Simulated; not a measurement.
Computed with an electronic-structure code on PBE0-D4/def2-TZVP structures; ΔE is electronic, products minus reactants. CCSD(T)/CBS is the MP2 limit (def2-TZVPP, def2-QZVPP) plus CCSD(T) − MP2 in def2-TZVPP, frozen cores. Functionals use def2-TZVPP. B3LYP here is the variant with VWN-RPA as its local correlation; programs differ in this. Each species was taken in one conformer, which may not be the lowest.

`[CH3][Al]([Cl])[SiH](O)F` + `O=C/C=C\O` → `[CH3][Al-]1([Cl])[O]C=CC=[O+]1` + `O[SiH2]F`  (cleavage of the Al–Si bond)

```json
{"level": "PBE-D4", "ΔE (kJ/mol)": "-242.8", "difference from CCSD(T)/CBS": "40.9"}
{"level": "r2SCAN-D4", "ΔE (kJ/mol)": "-281.6", "difference from CCSD(T)/CBS": "2.1"}
{"level": "PBE0-D4", "ΔE (kJ/mol)": "-264.1", "difference from CCSD(T)/CBS": "19.6"}
{"level": "ωB97X-V", "ΔE (kJ/mol)": "-281.1", "difference from CCSD(T)/CBS": "2.6"}
{"level": "ωB97M-V", "ΔE (kJ/mol)": "-286.8", "difference from CCSD(T)/CBS": "-3.1"}
{"level": "B2PLYP", "ΔE (kJ/mol)": "-282.2", "difference from CCSD(T)/CBS": "1.5"}
{"level": "PBE", "ΔE (kJ/mol)": "-236.7", "difference from CCSD(T)/CBS": "47.0"}
{"level": "r2SCAN", "ΔE (kJ/mol)": "-279.8", "difference from CCSD(T)/CBS": "3.9"}
{"level": "PBE0", "ΔE (kJ/mol)": "-258.7", "difference from CCSD(T)/CBS": "25.0"}
{"level": "B3LYP", "ΔE (kJ/mol)": "-270.9", "difference from CCSD(T)/CBS": "12.8"}
{"level": "HF/def2-TZVPP", "ΔE (kJ/mol)": "-320.6", "difference from CCSD(T)/CBS": "-36.9"}
{"level": "MP2/def2-TZVPP", "ΔE (kJ/mol)": "-291.2", "difference from CCSD(T)/CBS": "-7.5"}
{"level": "CCSD/def2-TZVPP", "ΔE (kJ/mol)": "-289.5", "difference from CCSD(T)/CBS": "-5.8"}
{"level": "CCSD(T)/def2-TZVPP", "ΔE (kJ/mol)": "-284.0", "difference from CCSD(T)/CBS": "-0.3"}
{"level": "HF/def2-QZVPP", "ΔE (kJ/mol)": "-323.0", "difference from CCSD(T)/CBS": "-39.3"}
{"level": "HF/CBS(def2)", "ΔE (kJ/mol)": "-323.4", "difference from CCSD(T)/CBS": "-39.7"}
{"level": "CCSD(T)/CBS", "ΔE (kJ/mol)": "-283.7", "difference from CCSD(T)/CBS": "0"}
```

Largest T1 diagnostic among the species: 0.018.

From PBE to PBE0 (25 % exact exchange), in def2-TZVPP and without D4, ΔE moves by −22.1 kJ/mol. The D4 term adds −9.6 kJ/mol with B3LYP and −5.3 kJ/mol with PBE0; it sums over pairs of atoms, weighted by their polarisabilities, and B3LYP, whose exchange is more repulsive, gets the larger term.

CCSD(T)/CBS has its own doubt, a few kJ/mol and more with outer-core shells, so smaller differences from it don't rank the levels.

Wall-clock times of runs on species here (6 to 14 atoms): PBE-D4/def2-TZVPP single point (4 runs), 1.5 to 6 s each on 2 to 4 threads, plus one NVIDIA H100 GPU for one of the runs; B97M-V/def2-TZVPP single point (3 runs), 4.2 to 5.5 s each on 2 threads, plus one NVIDIA H100 GPU for one of the runs; MP2/def2-QZVPP single point (4 runs), 7.5 to 19 s each on 2 to 4 threads, plus one NVIDIA H100 GPU for one of the runs; PBE0-D4/def2-TZVP vibrational analysis (3 runs), 38 s to 2 min each on 2 threads, plus one NVIDIA H100 GPU for one of the runs. They ran on AMD EPYC 7R13 or Intel Xeon 6975P-C (where recorded). Some hosts and some GPUs were shared, so the times are rough. The program was a development build.
